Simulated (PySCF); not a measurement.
Magnetic susceptibility: `InChI=1S/C2H10NSi2/c1-3-5-2-4/h3,5H,2H2,1,4H3/q-1`, charge -1

Geometry (Å), atoms numbered from 1 in this order:
```xyz
15

C    -2.754    0.525   -0.016
N    -1.567   -0.015    0.553
Si   -0.069    0.470   -0.290
C     1.185   -0.798    0.440
Si    2.641    0.202   -0.147
H    -2.630    1.606   -0.080
H    -2.963    0.167   -1.044
H    -3.641    0.304    0.597
H    -1.677   -1.019    0.677
H    -0.255   -0.209   -1.660
H     1.184   -1.826    0.062
H     1.164   -0.849    1.531
H     2.618    0.489   -1.581
H     2.793    1.452    0.595
H     3.967   -0.493    0.032
```

Total charge -1.

Method used: GIAO B97-2/aug-pcSseg-1 magnetisability, rotational g tensor and spin-rotation constants, non-relativistic, gas phase in PySCF 2.14.0. Geometry: GFN2-xTB.

For an ion the centre-of-mass motion in the field is neglected. The highest occupied orbital is unbound at this level, so the values depend on the basis.

Problem. What are the magnetisability and the molar susceptibility?

Solution. Isotropic -1186 × 10⁻³⁰ J/T², or -71.4 × 10⁻⁶ cm³/mol; principal values -1262, -1173, -1124 × 10⁻³⁰ J/T², anisotropy 121 × 10⁻³⁰ J/T² (root of half the summed squared differences of the principal values). The susceptibility is in cgs units.

Problem. Split it along the inertial axes a, b, c into diamagnetic and paramagnetic parts about the centre of mass, with the quadrupole moment.

Solution. 
```
axis  χ (10⁻⁶ cm³/mol)  diamagnetic (10⁻⁶ cm³/mol)  paramagnetic (10⁻⁶ cm³/mol)  summed x² of all electrons (Å²)  quadrupole Θ (D Å)
   a             -70.7                      -243.4                        172.7                            245.6              -13.28
   b             -68.3                     -1134.2                       1066.0                             35.6               +6.54
   c             -75.4                     -1193.2                       1117.8                             21.7               +6.74
```
Anisotropies 2χaa − χbb − χcc = +2.2 and 2χbb − χaa − χcc = +9.5 × 10⁻⁶ cm³/mol. Θ is traceless in Buckingham's convention.

Problem. And the rotational g tensor?

Solution. 
| axis | rotational constant (GHz) | g | nuclear part | electronic part |
| --- | --- | --- | --- | --- |
| a | 11.4543 | -0.1932 | 0.7359 | -0.9291 |
| b | 1.2473 | -0.0293 | 0.5953 | -0.6246 |
| c | 1.1765 | -0.0238 | 0.5940 | -0.6178 |

Asymmetric top; isotopes 12C, 1H, 14N, 28Si; no vibrational averaging.

Cost: the PySCF run behind this (15 atoms in its input) took 65 s of wall time on one thread of Arm Neoverse N1, with a peak memory of 0.92 GiB. The host was shared, so the time is rough.
